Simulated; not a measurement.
The numbers below are computed, except where a source is named.
Ac VII, configuration [Hg] 6p3 (the NIST ground configuration). Level of theory: scalar-relativistic Kohn-Sham, LB94 model potential, spin-polarised, spherical densities, finite nucleus; open shells are filled with parallel spins first (spin-orbit coupling, left out, can overturn this in heavy ions); Fermi nuclear charge, rms radius 5.6697 fm (a radial shooting solver on a logarithmic mesh with Libxc functionals).

Unscreened Slater integrals over Kohn-Sham orbitals (hartree). They are taken over the spin-up orbitals.

integral,value
"F0(6p,6p)",0.50466
"F2(6p,6p)",0.27898
"F0(6p,6s)",0.54084
"G1(6p,6s)",0.34517
"F0(6p,5d)",0.60616
"F2(6p,5d)",0.21562
"G1(6p,5d)",0.068194
"G3(6p,5d)",0.065101
"F0(6p,5p)",0.62163
"F2(6p,5p)",0.18591
"G0(6p,5p)",0.033568
"G2(6p,5p)",0.046371
"F0(6s,6s)",0.59150
"F0(6s,5d)",0.69007
"G2(6s,5d)",0.12737
"F0(6s,5p)",0.71213
"G1(6s,5p)",0.065435
"F0(5d,5d)",0.94881
"F2(5d,5d)",0.50432
"F4(5d,5d)",0.34313
"F0(5d,5p)",1.0225
"F2(5d,5p)",0.53360
"G1(5d,5p)",0.66362
"G3(5d,5p)",0.41807
"F0(5p,5p)",1.1218
"F2(5p,5p)",0.60544

Derived for the open shells (J is the average intra-shell exchange parameter used in DFT+U). 6p: J = F2/5 = 0.05580 hartree.

The run behind this took 0.34 s (wall time) on one thread (processor not recorded).
